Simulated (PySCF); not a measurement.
Radial density of Rf¹⁰³⁺ (rutherfordium, charge +103)

B97-3, 1s1, 2S determinant. Calculation: PySCF 2.14, in an uncontracted even-tempered set (15 s from 430 bohr⁻², ratio 2.2; 7 p from 650 bohr⁻², ratio 2.4; 4 d from 1900 bohr⁻², ratio 2.4; 3 f from 2900 bohr⁻², ratio 2.4; 3 g from 4400 bohr⁻², ratio 2.4); the non-relativistic Hamiltonian (point nucleus).

```tsv
r (bohr)	4πr²ρ (e/bohr)	4πr²(ρα − ρβ)
0.000248	0.2623	0.2623
0.000417	0.7166	0.7166
0.000701	1.911	1.9110
0.00118	4.895	4.8952
0.00198	11.72	11.7155
0.00334	25.02	25.0163
0.00561	44.09	44.0898
0.00944	56.27	56.2702
0.0159	41.74	41.7374
0.0267	12.43	12.4312
0.0449	0.7973	0.7973
0.0755	0.003742	0.0037
```

A non-relativistic calculation at this Z misses sizeable relativistic shifts. For one electron the Hartree and exchange-correlation energies should cancel; what remains is the self-interaction error.
